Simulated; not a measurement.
**Nudged elastic band run: Cl₄FHZr**

Input file:

```yaml
crystal:
  periodic: [false, false, false]
  atoms:
    - { symbol: Zr, position_ang: [-0.123759, -5.0e-06, 0.030015] }
    - { symbol: Cl, position_ang: [0.145285, 0.000109, 2.447299] }
    - { symbol: Cl, position_ang: [2.141891, -0.000103, -0.526687] }
    - { symbol: Cl, position_ang: [-0.873446, 1.961028, -1.004958] }
    - { symbol: Cl, position_ang: [-0.873538, -1.961022, -1.004927] }
    - { symbol: F, position_ang: [-2.28951, 0.000164, 1.094896] }
    - { symbol: H, position_ang: [-1.867323, -0.000171, 1.967162] }
basis:
  gaussian: { orbitals: def2-SVP }
hamiltonian:
  xc: pbe
neb:
  order_check: false
  images: 5
  f_tol: 0.05
  max_iterations: 60
  final_atoms:
    - { symbol: Zr, position_ang: [-0.52087952, -3.52e-06, -0.65101824] }
    - { symbol: Cl, position_ang: [-0.20773199, 1.01e-06, 3.77430258] }
    - { symbol: Cl, position_ang: [1.72878613, -6.223e-05, -0.0329257] }
    - { symbol: Cl, position_ang: [-0.9855227, 1.90927527, -1.91605891] }
    - { symbol: Cl, position_ang: [-0.98562542, -1.90926473, -1.91604773] }
    - { symbol: F, position_ang: [-1.64679112, 3.129e-05, 0.89665334] }
    - { symbol: H, position_ang: [-1.12263539, 2.291e-05, 2.84789466] }
  initial_path:
    images:
      - { positions_ang: [[-0.123759, -5.0e-06, 0.030015], [0.145285, 0.000109, 2.447299], [2.141891, -0.000103, -0.526687], [-0.873446, 1.961028, -1.004958], [-0.873538, -1.961022, -1.004927], [-2.28951, 0.000164, 1.094896], [-1.867323, -0.000171, 1.967162]] }
      - { positions_ang: [[-0.07797732, -8.77e-06, 0.02584173], [0.0704639, 7.545e-05, 2.59353121], [2.23321703, -9.52e-05, -0.59927671], [-0.96413734, 1.99278684, -0.95652049], [-0.9642314, -1.99277983, -0.9564891], [-2.25041325, 0.00012298, 0.95195877], [-1.78732162, -0.00010148, 1.94375459]] }
      - { positions_ang: [[-0.03219563, -1.253e-05, 0.02166847], [-0.0043572, 4.19e-05, 2.73976343], [2.32454305, -8.74e-05, -0.67186643], [-1.05482869, 2.02454567, -0.90808298], [-1.0549248, -2.02453766, -0.9080512], [-2.21131651, 8.197e-05, 0.80902154], [-1.70732024, -3.195e-05, 1.92034717]] }
      - { positions_ang: [[0.01358605, -1.63e-05, 0.0174952], [-0.07917829, 8.35e-06, 2.88599564], [2.41586908, -7.96e-05, -0.74445614], [-1.14552003, 2.05630451, -0.85964547], [-1.1456182, -2.05629549, -0.85961331], [-2.17221976, 4.095e-05, 0.66608431], [-1.62731885, 3.757e-05, 1.89693976]] }
      - { positions_ang: [[-0.16456914, -1.204e-05, -0.20534261], [-0.12202953, 5.9e-06, 3.18209796], [2.18684143, -7.381e-05, -0.50727933], [-1.09218759, 2.00729476, -1.21178328], [-1.09228727, -2.00728523, -1.21175811], [-1.99707688, 3.773e-05, 0.74294066], [-1.45909103, 3.268e-05, 2.21392472]] }
      - { positions_ang: [[-0.34272433, -7.78e-06, -0.42818042], [-0.16488076, 3.46e-06, 3.47820027], [1.95781378, -6.802e-05, -0.27010252], [-1.03885514, 1.95828502, -1.5639211], [-1.03895634, -1.95827498, -1.56390292], [-1.821934, 3.451e-05, 0.819797], [-1.29086321, 2.779e-05, 2.53090969]] }
      - { positions_ang: [[-0.52087952, -3.52e-06, -0.65101824], [-0.20773199, 1.01e-06, 3.77430258], [1.72878613, -6.223e-05, -0.0329257], [-0.9855227, 1.90927527, -1.91605891], [-0.98562542, -1.90926473, -1.91604773], [-1.64679112, 3.129e-05, 0.89665334], [-1.12263539, 2.291e-05, 2.84789466]] }
```

Run as:

```bash
$ dft run input.yaml --threads 4 --pin off --max-ram 5120MiB --backend cpu --events-out ev --progress --plain --runs-dir out
```

Output, in part (warnings, iteration lines, the closing report on the highest movable image, with atoms numbered from 0):

```
NEB end point (image 0): max|allowed force component| = 8.509e-4 eV/Å (the criterion of neb.relax_end_points is 1.000e-2)
NEB end point (image 6): max|allowed force component| = 1.991e-2 eV/Å (the criterion of neb.relax_end_points is 1.000e-2)
NEB iter   1: max|band force component| = 3.378e0 eV/Å  barrier→ = 2.4781 eV  barrier← = 2.4326 eV  Δτ_max = 0.2000 Å  (191 SCF iters)
NEB iter   2: max|band force component| = 2.692e0 eV/Å  barrier→ = 0.9859 eV  barrier← = 0.9405 eV  Δτ_max = 0.2000 Å  (174 SCF iters)
NEB iter   3: max|band force component| = 1.601e0 eV/Å  barrier→ = 0.5465 eV  barrier← = 0.5010 eV  Δτ_max = 0.2000 Å  (162 SCF iters)
NEB iter   4: max|band force component| = 1.178e0 eV/Å  barrier→ = 0.4229 eV  barrier← = 0.3774 eV  Δτ_max = 0.2000 Å  (161 SCF iters)
NEB iter   5: max|band force component| = 9.760e-1 eV/Å  barrier→ = 0.3264 eV  barrier← = 0.2810 eV  Δτ_max = 0.2000 Å  (161 SCF iters)
NEB iter   6: max|band force component| = 7.691e-1 eV/Å  barrier→ = 0.2527 eV  barrier← = 0.2073 eV  Δτ_max = 0.1008 Å  (154 SCF iters)
NEB iter   7: max|band force component| = 5.029e-1 eV/Å  barrier→ = 0.2478 eV  barrier← = 0.2024 eV  Δτ_max = 0.0683 Å  (146 SCF iters)
NEB iter   8: max|band force component| = 2.326e-1 eV/Å  barrier→ = 0.2218 eV  barrier← = 0.1764 eV  CI = image 2  Δτ_max = 0.0662 Å  (148 SCF iters)
NEB iter   9: max|band force component| = 1.575e-1 eV/Å  barrier→ = 0.2122 eV  barrier← = 0.1667 eV  CI = image 2  Δτ_max = 0.0459 Å  (146 SCF iters)
NEB iter  10: max|band force component| = 5.556e-2 eV/Å  barrier→ = 0.2124 eV  barrier← = 0.1669 eV  CI = image 2  Δτ_max = 0.1607 Å  (145 SCF iters)
NEB iter  11: max|band force component| = 1.121e0 eV/Å  barrier→ = 0.2202 eV  barrier← = 0.1748 eV  CI = image 4  Δτ_max = 0.0816 Å  (149 SCF iters)
NEB iter  12: max|band force component| = 5.311e-1 eV/Å  barrier→ = 0.2105 eV  barrier← = 0.1650 eV  CI = image 2  Δτ_max = 0.0805 Å  (148 SCF iters)
NEB iter  13: max|band force component| = 8.902e-2 eV/Å  barrier→ = 0.2108 eV  barrier← = 0.1653 eV  CI = image 2  Δτ_max = 0.0208 Å  (145 SCF iters)
NEB iter  14: max|band force component| = 3.781e-2 eV/Å  barrier→ = 0.2120 eV  barrier← = 0.1666 eV  CI = image 2  Δτ_max = 0.0000 Å  (283 SCF iters)
Total energy: -54072.70505346 eV, -1987.1352589186 hartree
Atom 0 at    -0.409440    -0.000005    -0.073974 Å, force    -0.031133    -0.000004     0.013022 eV/Å
Atom 1 at     0.030038     0.000004     2.611733 Å, force    -0.003175    -0.000003     0.000662 eV/Å
Atom 2 at     1.942224    -0.000064    -0.172101 Å, force     0.003357     0.000001     0.002241 eV/Å
Atom 3 at    -0.922974     1.899757    -1.324048 Å, force     0.000543     0.000795    -0.002967 eV/Å
Atom 4 at    -0.923066    -1.899765    -1.324014 Å, force     0.000544    -0.000793    -0.002969 eV/Å
Atom 5 at    -2.117468     0.000044     1.094310 Å, force     0.017099    -0.000003    -0.026710 eV/Å
Atom 6 at    -1.339714     0.000029     2.190893 Å, force     0.012766     0.000007     0.016722 eV/Å
Dipole moment:    -0.121720     0.000006     0.338345 e Å
```

The forces met the threshold. A vibrational analysis at the climbing image gives one clearly imaginary mode, 197i cm⁻¹, and a faint second one (25i cm⁻¹) that may be numerical noise or a soft torsion: probably a first-order saddle point. The orbitals stay closed-shell, which can raise the energy where a bond breaks towards radicals; this wasn't checked here.

Final band (atoms are numbered from 1 in the order of the input):

```tsv
image	path coordinate (Å)	energy (kJ/mol)	Zr1–Cl2 (Å)	F6–H7 (Å)	Cl2–H7 (Å)
0	0.00	0.0	2.43	0.97	2.07
1	0.49	6.8	2.52	1.02	1.79
2	0.97	20.5	2.72	1.34	1.43
3	1.50	15.1	2.96	1.84	1.32
4	2.03	13.1	3.37	2.13	1.30
5	2.56	7.5	3.94	2.07	1.30
6	3.08	4.4	4.44	2.02	1.30
```

Time of the run: 2.2 min on 4 threads of Arm Neoverse V1, on a shared host, peak memory 0.2 GiB.
